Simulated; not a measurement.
Lr I, configuration [Rn] 5f14 6d1.5 7s0.5 7p1 (fractional occupations, a model configuration).

Method: Dirac Kohn-Sham, BLYP, spin-unpolarised, spherical densities, point nucleus; open shells are shared between the two j in proportion to 2j + 1; computed with a radial shooting solver on a logarithmic mesh with Libxc functionals.

Energy parts (eV):
| part | energy |
|---|---|
| total | -1028232.23 |
| kinetic | 1367600.12 |
| electron-nucleus | -2755909.45 |
| Hartree | 376321.68 |
| exchange-correlation | -16244.58 |

Orbitals (lengths in bohr, moments of r in powers of bohr; <r^-3> diverges for s and p1/2; r(max) is where P^2 peaks):
| orbital | occ. | eigenvalue (eV) | <r^4> | <1/r> | r(max) | <r^-3> | small-component weight |
|---|---|---|---|---|---|---|---|
| 1s1/2 | 2 | -153860.8 | 1.034e-07 | 154.8 | 0.006450 | - | 1.68e-01 |
| 2s1/2 | 2 | -30056.62 | 0.00001316 | 40.22 | 0.04031 | - | 4.06e-02 |
| 2p1/2 | 2 | -29058.39 | 7.256e-06 | 39.97 | 0.02769 | - | 4.07e-02 |
| 2p3/2 | 4 | -22210.54 | 0.00001720 | 26.01 | 0.03820 | 53700 | 3.25e-02 |
| 3s1/2 | 2 | -7847.011 | 0.0004695 | 14.34 | 0.1148 | - | 1.41e-02 |
| 3p1/2 | 2 | -7398.647 | 0.0003903 | 14.19 | 0.1056 | - | 1.41e-02 |
| 3p3/2 | 4 | -5774.362 | 0.0007289 | 10.47 | 0.1261 | 14020 | 1.16e-02 |
| 3d3/2 | 4 | -5107.962 | 0.0004475 | 10.38 | 0.09607 | 2523 | 1.15e-02 |
| 3d5/2 | 6 | -4804.465 | 0.0005294 | 9.735 | 0.1013 | 1800 | 1.10e-02 |
| 4s1/2 | 2 | -2124.960 | 0.009050 | 6.131 | 0.2545 | - | 5.35e-03 |
| 4p1/2 | 2 | -1917.558 | 0.008976 | 6.001 | 0.2497 | - | 5.23e-03 |
| 4p3/2 | 4 | -1470.773 | 0.01553 | 4.731 | 0.2883 | 3934 | 4.30e-03 |
| 4d3/2 | 4 | -1155.336 | 0.01528 | 4.561 | 0.2746 | 681.1 | 4.08e-03 |
| 4d5/2 | 6 | -1077.749 | 0.01759 | 4.333 | 0.2850 | 470.7 | 3.87e-03 |
| 4f5/2 | 6 | -662.0645 | 0.01576 | 4.103 | 0.2364 | 123.8 | 3.52e-03 |
| 4f7/2 | 8 | -640.1360 | 0.01683 | 4.017 | 0.2409 | 113.9 | 3.44e-03 |
| 5s1/2 | 2 | -497.8635 | 0.1431 | 2.795 | 0.5146 | - | 1.90e-03 |
| 5p1/2 | 2 | -411.1705 | 0.1636 | 2.675 | 0.5241 | - | 1.79e-03 |
| 5p3/2 | 4 | -292.3340 | 0.2879 | 2.183 | 0.5998 | 1038 | 1.42e-03 |
| 5d3/2 | 4 | -168.5471 | 0.4298 | 1.965 | 0.6307 | 155.8 | 1.19e-03 |
| 5d5/2 | 6 | -151.2126 | 0.5059 | 1.871 | 0.6540 | 105.2 | 1.11e-03 |
| 5f5/2 | 6 | -13.9859 | 2.972 | 1.365 | 0.7559 | 15.78 | 6.36e-04 |
| 5f7/2 | 8 | -11.3382 | 3.652 | 1.319 | 0.7725 | 13.96 | 6.01e-04 |
| 6s1/2 | 2 | -71.6123 | 3.445 | 1.159 | 1.072 | - | 4.65e-04 |
| 6p1/2 | 2 | -45.3879 | 5.545 | 1.028 | 1.156 | - | 3.73e-04 |
| 6p3/2 | 4 | -27.0310 | 12.91 | 0.8093 | 1.382 | 144.7 | 2.45e-04 |
| 6d3/2 | 0.6 | -2.7774 | 229.8 | 0.4600 | 2.000 | 6.890 | 7.45e-05 |
| 6d5/2 | 0.9 | -2.0824 | 380.2 | 0.4126 | 2.182 | 3.892 | 5.90e-05 |
| 7s1/2 | 0.5 | -6.1466 | 267.9 | 0.3723 | 2.850 | - | 5.02e-05 |
| 7p1/2 | 0.333333 | -2.4745 | 1004 | 0.2740 | 3.685 | - | 2.56e-05 |
| 7p3/2 | 0.666667 | -1.4956 | 2619 | 0.2141 | 4.702 | 7.522 | 1.57e-05 |

The highest occupied level is 7p3/2 at -1.496 eV. Summed over all electrons, <r^2> = 106.3 bohr^2, which gives a Langevin (diamagnetic) susceptibility term of -84.2 x 10^-6 cm^3/mol.

Cost: the run behind this took 0.26 s of wall time on one thread (processor not recorded).
